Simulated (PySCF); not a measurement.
One ligand Y is varied and pulled off as a radical: Zn(Cl)1–Y. Gas-phase values, no solvent. One relaxed conformer stands for each flexible species; it need not be the lowest. Multiplicities are imposed; where one is given, others were not computed. Strings in code marks are SMILES.

The charge on the central atom (meta-Löwdin) from two functionals at the same geometries (r2SCAN-D4/def2-SVP), both in PySCF: PBE-D3(BJ)/def2-TZVP and TPSSh-D3(BJ)/def2-TZVP. 

```tsv
species	PBE-D3(BJ)/def2-TZVP (e)	TPSSh-D3(BJ)/def2-TZVP (e)
Y = F ([Zn(Cl)(F)])	1.28	1.33
Y = Br ([Zn(Cl)(Br)])	1.16	1.21
Y = OH ([Zn(Cl)(OH)])	1.22	1.27
Y = NH2	1.14	1.18
Y = CH3 ([Zn(Cl)(CH3)])	1.08	1.11
Y = OCH3	1.22	1.27
Y = N(CH3)2	1.13	1.17
```

Over these rows, drawn at random from the members with no instability flagged (it was tested for open shells, ions and some series alone), PBE minus TPSSh-D3(BJ): mean -0.05 e, from -0.05 e to -0.04 e.
